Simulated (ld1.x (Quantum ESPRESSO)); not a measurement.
# Pseudopotential generation for fermium (Fm): PAW, PBEsol, scalar-relativistic.

* Element: fermium (Fm)
* Generator: ld1.x (Quantum ESPRESSO) 7.5
* Type: PAW
* Functional: PBEsol
* Relativity: scalar-relativistic
* Frozen core: [Xe] 4f14 5d10
* Valence charge: 22
* Reference configuration: 5f12 6s2 6p6 6d0 7s1.5 7p0 (charge +0.5)
* Partial waves: 6s (bound): rcut 1.60, rcutus 1.75 bohr; 7s (bound): rcut 1.60, rcutus 1.75 bohr; 6p (bound): rcut 2.45, rcutus 2.70 bohr; 7p (bound, empty): rcut 2.45, rcutus 2.70 bohr; 6d (bound, empty): rcut 2.35, rcutus 2.65 bohr; 6d channel at 0.95 Ry: rcut 2.35, rcutus 2.65 bohr; 5f (bound): rcut 1.35, rcutus 1.55 bohr; 5f channel at 1.4 Ry: rcut 1.35, rcutus 1.55 bohr
* Local potential: all-electron potential smoothed inside 1.75 bohr (lloc = -1)
* Core correction: Bessel-smoothed model core inside 1.30 bohr
* Augmentation charge: BG, radius 1.00 bohr

Poles of the logarithmic derivatives, all-electron (AE) and pseudo (PS). s: poles at -4.6, 1.9 (AE) and -4.6, 1.9, 5.0 (PS) Ry. p: poles at -1.9, 3.9 (AE) and -3.6, -1.9, 2.8 (PS) Ry. d: poles at 0.8 (AE) and 0.8 (PS) Ry. f: poles at -0.6, 3.8 (AE) and -0.6, 3.8 (PS) Ry. Test radius 2.93 bohr.

- Configuration tests: test run stopped at test 6 of 7 (negative rho)
- Lowest eigenvalue of the overlap operator: -0.23 (p channel); it is negative, so in a basis up to 400 Ry S is not positive definite and the file is unfit for use

The ghost test of this file was not conclusive. Its overlap operator is not positive definite in a basis up to 400 Ry (lowest eigenvalue p -0.23), so the file is unfit for use: the generalised eigenproblem breaks down once the basis is large enough, and its test numbers describe a broken file.

Cost: the run behind this needed 4.3 s of wall time on one thread (processor not recorded).
